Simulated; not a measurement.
Reactions of H9NOSi3 (`O[SiH2]N[SiH2][SiH3]`).

Calculated with an electronic-structure code (gas phase, PBE0-D4/def2-TZVP geometries, no zero-point term in ΔE). CCSD(T)/CBS is the MP2 limit (def2-TZVPP, def2-QZVPP) plus CCSD(T) − MP2 in def2-TZVPP, frozen cores. This one scheme is used for every species. Functionals use def2-TZVPP. def2 core potentials past Kr. For Br, Ga, Ge, Se, W outer-core shells are correlated without core-valence functions, which leaves a few kJ/mol of doubt a bond. Scalar relativity is left out up to krypton. One conformer a species, not always the lowest.

```json
{"reaction": "`O[SiH2]N[SiH2][SiH3]` + `Cl[SiH2]Br` → `O[SiH2]N[SiH2]Cl` + `[SiH3][SiH2]Br`", "r2SCAN-D4 (eV)": "-0.21", "B2PLYP (eV)": "-0.24", "PBE0-D4 (eV)": "-0.20"}
{"reaction": "`O[SiH2]N[SiH2][SiH3]` + `[OH][Al]([Cl])[Br]` → `[SiH3][O][Al]([Cl])[Br]` + `O[SiH2]N[SiH3]`", "r2SCAN-D4 (eV)": "-1.04", "B2PLYP (eV)": "-1.20", "PBE0-D4 (eV)": "-0.91"}
{"reaction": "`O[SiH2]N[SiH2][SiH3]` + `N[SiH](F)Br` → `F[SiH](Br)N[SiH3]` + `O[SiH2]N[SiH3]`", "r2SCAN-D4 (eV)": "-0.48", "B2PLYP (eV)": "-0.61", "PBE0-D4 (eV)": "-0.40"}
{"reaction": "`O[SiH2]N[SiH2][SiH3]` + `[SiH3]CC[SiH2]Cl` → `O[SiH2]CC[SiH3]` + `[SiH3][SiH2]N[SiH2]Cl`", "r2SCAN-D4 (eV)": "0.06", "B2PLYP (eV)": "0.07", "PBE0-D4 (eV)": "0.07"}
{"reaction": "`O[SiH2]N[SiH2][SiH3]` + `[SiH3][NH][GeH3]` → `O[SiH2]N[SiH3]` + `[SiH3][SiH2][NH][GeH3]`", "r2SCAN-D4 (eV)": "0.01", "B2PLYP (eV)": "-0.01", "PBE0-D4 (eV)": "0.02"}
{"reaction": "`O[SiH2]N[SiH2][SiH3]` + `[SiH3][SeH]` → `O[SiH2][Se][SiH3]` + `N[SiH2][SiH3]`", "r2SCAN-D4 (eV)": "0.01", "B2PLYP (eV)": "0.05", "PBE0-D4 (eV)": "-0.02"}
{"reaction": "`O[SiH2]N[SiH2][SiH3]` + `[NH2][GaH][OH]` → `[NH2][GaH][O][SiH2]O` + `N[SiH2][SiH3]`", "r2SCAN-D4 (eV)": "-0.60", "B2PLYP (eV)": "-0.63", "PBE0-D4 (eV)": "-0.55"}
{"reaction": "`O[SiH2]N[SiH2][SiH3]` + `[F][W]([F])(=[S])=[S]` → `F[SiH2]N[SiH2][SiH3]` + `[OH][W]([F])(=[S])=[S]`", "r2SCAN-D4 (eV)": "-0.29", "B2PLYP (eV)": "-0.35", "PBE0-D4 (eV)": "-0.31"}
{"reaction": "`O[SiH2]N[SiH2][SiH3]` + `C[O][GeH2][OH]` → `O[SiH2][O][GeH2][OH]` + `CN[SiH2][SiH3]`", "r2SCAN-D4 (eV)": "-0.69", "B2PLYP (eV)": "-0.73", "PBE0-D4 (eV)": "-0.66"}
{"reaction": "`O[SiH2]N[SiH2][SiH3]` + `O[SiH](Cl)Br` → `O[Si]([SiH3])(Cl)Br` + `O[SiH2]N[SiH3]`", "r2SCAN-D4 (eV)": "-0.01", "B2PLYP (eV)": "-0.04", "PBE0-D4 (eV)": "0.00"}
```

Q: Give the CCSD(T)/CBS values in the same order. (Best estimate.)

A: Computed: -0.21, -1.12, -0.57, 0.08, 0.01, 0.04, -0.57, -0.36, -0.70, -0.02 eV.

Largest T1 diagnostic: 0.022, for `[OH][W]([F])(=[S])=[S]`.

Wall-clock times of runs on species here (5 to 15 atoms): PBE0-D4/def2-TZVPP single point (27 runs), 1.4 to 13 s each on 2 to 4 threads, plus one NVIDIA H100 GPU for 3 of the runs; MP2/def2-QZVPP single point (25 runs), 4.3 to 58 s each on 2 to 4 threads, plus one NVIDIA H100 GPU for 4 of the runs; PBE0-D4/def2-TZVP relaxation (26 runs), 6.5 s to 1.7 min each on 2 to 4 threads, plus one NVIDIA H100 GPU for 4 of the runs; PBE0-D4/def2-TZVP vibrational analysis (17 runs), 33 s to 6.3 min each on 2 to 4 threads, plus one NVIDIA H100 GPU for one of the runs. They ran on various AMD EPYC, Arm Neoverse and Intel Xeon processors (where recorded). Some hosts and some GPUs were shared, so the times are rough. The program was a development build.
